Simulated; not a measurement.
Basis sets compared for Ni(bpy)Br2 (C10H8Br2N2Ni). Total charge 0; singlet. Geometry r2SCAN-D4/def2-SVP. The program on 8 threads of Intel Xeon 6975P-C on a shared host; times are rough, and most runs start from earlier orbitals.

Cartesian coordinates in Å:
```
Ni -0.377 1.772 -1.322
N -1.022 1.059 0.339
C -1.975 1.584 1.135
C -2.375 0.983 2.325
C -1.774 -0.213 2.726
C -0.790 -0.762 1.910
C -0.433 -0.109 0.725
C 0.581 -0.588 -0.207
C 1.325 -1.760 -0.031
C 2.270 -2.121 -0.986
C 2.441 -1.289 -2.095
C 1.669 -0.137 -2.212
N 0.751 0.220 -1.292
H -2.412 2.521 0.775
H -3.153 1.461 2.925
H -2.067 -0.709 3.655
H -0.297 -1.696 2.187
H 1.161 -2.382 0.851
H 2.861 -3.032 -0.866
H 3.168 -1.522 -2.877
H 1.762 0.548 -3.061
Br 0.444 2.555 -3.328
Br -1.759 3.616 -1.276
```

Single mean-field runs in def2-TZVP are fitted with def2-universal-jkfit. The restricted singlet is unstable towards broken spin symmetry in Hartree–Fock (as tested in another run); at PBE-D4/def2-SVP, PBE-D4/def2-TZVP, PBE0-D4/def2-SVP, PBE0-D4/def2-TZVP this wasn't settled. The order of the spin states hangs on the level: the triplet lies 0.55 eV below the singlet at PBE0-D4/def2-TZVP, but 0.26 eV above it at PBE-D4/def2-TZVP.

```tsv
level	functions	energy (Eh)	HOMO (eV)	LUMO (eV)	wall time
PBE-D4/def2-SVP	303	-7149.4255	-4.56	-3.44	3.2 s
PBE0-D4/def2-SVP	303	-7149.6076	-5.73	-2.98	6.5 s
```

Estimate the rows for PBE-D4/def2-TZVP, PBE0-D4/def2-TZVP.


```tsv
level	functions	energy (Eh)	HOMO (eV)	LUMO (eV)	wall time
PBE-D4/def2-TZVP	561	-7150.7943	-4.86	-3.58	6.5 s
PBE0-D4/def2-TZVP	561	-7150.9640	-5.95	-3.04	20 s
```
